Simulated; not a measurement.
All-electron atom: Pa6+ in [Hg] 6p5 (the NIST ground configuration).

All-electron calculation, scalar-relativistic Kohn-Sham, exchange-only r2SCAN, spin-polarised, spherical densities, finite nucleus; open shells are filled with parallel spins first (spin-orbit coupling, left out, can overturn this in heavy ions); meta-GGA in the generalised Kohn-Sham scheme; Fermi nuclear charge, rms radius 5.6995 fm. Program: a radial shooting solver on a logarithmic mesh with Libxc functionals.

Energy parts (eV):
| part | energy |
|---|---|
| total | -739645.74 |
| kinetic | 865190.87 |
| electron-nucleus | -1862293.35 |
| Hartree | 269838.92 |
| exchange | -12382.17 |

Orbitals (lengths in bohr, moments of r in powers of bohr):
[
 {"orbital": "1s up", "occ.": "1", "eigenvalue (eV)": "-113088.9", "<r>": "0.01388"},
 {"orbital": "1s down", "occ.": "1", "eigenvalue (eV)": "-113088.8", "<r>": "0.01388"},
 {"orbital": "2s up", "occ.": "1", "eigenvalue (eV)": "-21151.42", "<r>": "0.05826"},
 {"orbital": "2s down", "occ.": "1", "eigenvalue (eV)": "-21151.40", "<r>": "0.05826"},
 {"orbital": "2p up", "occ.": "3", "eigenvalue (eV)": "-17656.52", "<r>": "0.05413"},
 {"orbital": "2p down", "occ.": "3", "eigenvalue (eV)": "-17656.47", "<r>": "0.05413"},
 {"orbital": "3s up", "occ.": "1", "eigenvalue (eV)": "-5387.907", "<r>": "0.1502"},
 {"orbital": "3s down", "occ.": "1", "eigenvalue (eV)": "-5387.879", "<r>": "0.1502"},
 {"orbital": "3p up", "occ.": "3", "eigenvalue (eV)": "-4411.082", "<r>": "0.1542"},
 {"orbital": "3p down", "occ.": "3", "eigenvalue (eV)": "-4411.047", "<r>": "0.1542"},
 {"orbital": "3d up", "occ.": "5", "eigenvalue (eV)": "-3544.801", "<r>": "0.1403"},
 {"orbital": "3d down", "occ.": "5", "eigenvalue (eV)": "-3544.763", "<r>": "0.1403"},
 {"orbital": "4s up", "occ.": "1", "eigenvalue (eV)": "-1424.228", "<r>": "0.3258"},
 {"orbital": "4s down", "occ.": "1", "eigenvalue (eV)": "-1424.157", "<r>": "0.3258"},
 {"orbital": "4p up", "occ.": "3", "eigenvalue (eV)": "-1103.556", "<r>": "0.3501"},
 {"orbital": "4p down", "occ.": "3", "eigenvalue (eV)": "-1103.486", "<r>": "0.3501"},
 {"orbital": "4d up", "occ.": "5", "eigenvalue (eV)": "-773.3470", "<r>": "0.3640"},
 {"orbital": "4d down", "occ.": "5", "eigenvalue (eV)": "-773.2667", "<r>": "0.3639"},
 {"orbital": "4f up", "occ.": "7", "eigenvalue (eV)": "-422.1742", "<r>": "0.3622"},
 {"orbital": "4f down", "occ.": "7", "eigenvalue (eV)": "-422.0877", "<r>": "0.3621"},
 {"orbital": "5s up", "occ.": "1", "eigenvalue (eV)": "-368.6300", "<r>": "0.6830"},
 {"orbital": "5s down", "occ.": "1", "eigenvalue (eV)": "-368.4403", "<r>": "0.6832"},
 {"orbital": "5p up", "occ.": "3", "eigenvalue (eV)": "-270.0332", "<r>": "0.7656"},
 {"orbital": "5p down", "occ.": "3", "eigenvalue (eV)": "-269.8951", "<r>": "0.7656"},
 {"orbital": "5d up", "occ.": "5", "eigenvalue (eV)": "-162.9205", "<r>": "0.8962"},
 {"orbital": "5d down", "occ.": "5", "eigenvalue (eV)": "-162.7013", "<r>": "0.8944"},
 {"orbital": "6s up", "occ.": "1", "eigenvalue (eV)": "-109.6269", "<r>": "1.451"},
 {"orbital": "6s down", "occ.": "1", "eigenvalue (eV)": "-108.3219", "<r>": "1.447"},
 {"orbital": "6p up", "occ.": "3", "eigenvalue (eV)": "-82.7004", "<r>": "1.681"},
 {"orbital": "6p down", "occ.": "2", "eigenvalue (eV)": "-81.2458", "<r>": "1.683"}
]

The highest occupied level is 6p down at -81.246 eV. Summed over all electrons, <r^2> = 39.67 bohr^2, which gives a Langevin (diamagnetic) susceptibility term of -31.4 x 10^-6 cm^3/mol. Spin moment in Bohr magnetons: 1. The density falls to 0.001 e/bohr^3 at r = 3.21 bohr.

Run time: the calculation behind this took 0.22 s on one thread (processor not recorded).
